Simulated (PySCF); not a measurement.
Isomers of C4H7F3O, one GFN2-xTB conformer each. Single-point energies are computed at PBE0/pcSseg-1 (PySCF, gas phase, no added dispersion term), electronic only.

**Question.** Rank them by PBE0/pcSseg-1 energy, lowest first (kJ/mol).
A. `[CH3:1][O:2][CH2:3][CH2:4][C:5]([F:6])([F:7])[F:8]` with C1–O2–C3–C4 180°, O2–C3–C4–C5 180°
B. `[CH3:1][C@H:2]([F:3])[O:4][CH2:5][CH:6]([F:7])[F:8]` with C1–C2–O4–C5 -162°, C2–O4–C5–C6 -66°, O4–C5–C6–F7 94°
C. `[CH3:1][CH2:2][C@H:3]([OH:4])[C:5]([F:6])([F:7])[F:8]` with C1–C2–C3–O4 -171°, C2–C3–O4–H -176°

**Answer.** C (0.0), A (35.3), B (52.5).

As drawn, the lowest has an O–H bond, which the highest lacks. GFN2-xTB itself gives, in the same order: 0.0, 9.5, 3.9. Both levels put the same isomer lowest; measured from each level's own lowest isomer, the values differ by up to 48.6 kJ/mol (C[C@H](F)OCC(F)F: 3.9 against 52.5).

**Question.** Which frontier levels, dipoles and rotational constants go with these structures?

**Answer.** 
| SMILES | HOMO (eV, PBE0/pcSseg-1) | LUMO (eV) | dipole (D) | A, B, C (MHz) |
| --- | --- | --- | --- | --- |
| CC[C@H](O)C(F)(F)F | -8.61 | 1.38 | 1.53 | 2611, 1806, 1365 |
| COCCC(F)(F)F | -7.75 | 1.41 | 2.30 | 4802, 904.1, 891.3 |
| C[C@H](F)OCC(F)F | -8.72 | 1.44 | 2.50 | 4406, 1134, 989.2 |

Timing: 3 timed runs behind this (PBE0/pcSseg-1 NMR shielding; inputs of 15 atoms) needed 21 to 27 s of wall time each, on one thread of Arm Neoverse V1 (where recorded). Some hosts were shared with other jobs, which can slow a run.
